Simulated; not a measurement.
Mean bond length (Å) of eight halogen compounds: PBE-D3(BJ) beside PBE0-D3(BJ), computed with an electronic-structure code for isolated molecules in the bases named; differences from unrounded values. The eight are the first of their class met in an unordered collection, after screening for sound electronic states; none was chosen by its value. Each level has its own optimised geometry.

```tsv
molecule	basis	PBE0-D3(BJ)	PBE-D3(BJ)	difference
C₃H₄F₂O₂, SMILES FC1(F)COCO1	def2-SVP	1.290	1.304	0.014
(Z)-2-chloro-3-fluorobut-2-ene (C4H6ClF), SMILES C/C(=C(\C)Cl)F	def2-SVP	1.272	?	?
C₄H₄ClF, SMILES C=C(Cl)/C=C\F	def2-SVP	1.285	?	?
C4H2BrF, SMILES C#C/C(Br)=C\F	def2-SVP	1.335	1.347	0.011
C4H5F, SMILES C([C@@H](F)C)#C	def2-SVP	1.227	1.237	0.010
C₅H₇F, SMILES CC1=C(F)CC1	def2-SVP	1.264	?	?
1-bromo-1,1-difluoroethane (C2H3BrF2), SMILES CC(F)(F)Br	def2-SVP	1.347	1.361	0.014
CBrCl3, SMILES ClC(Cl)(Cl)Br	def2-SVP	1.812	1.831	0.019
```

Problem. What belongs in the gaps? (Estimate from the structure and the level; the computed values follow.)

Solution. 
- C₅H₇F, SMILES CC1=C(F)CC1, PBE-D3(BJ): 1.273
- C₅H₇F, SMILES CC1=C(F)CC1, difference: 0.010
- C₄H₄ClF, SMILES C=C(Cl)/C=C\F, PBE-D3(BJ): 1.295
- C₄H₄ClF, SMILES C=C(Cl)/C=C\F, difference: 0.010
- (Z)-2-chloro-3-fluorobut-2-ene (C4H6ClF), SMILES C/C(=C(\C)Cl)F, PBE-D3(BJ): 1.281
- (Z)-2-chloro-3-fluorobut-2-ene (C4H6ClF), SMILES C/C(=C(\C)Cl)F, difference: 0.010

PBE-D3(BJ) lies below PBE0-D3(BJ) in 0 and above it in 8 of the eight; the mean signed difference is 0.012 and the largest 0.019 Å.
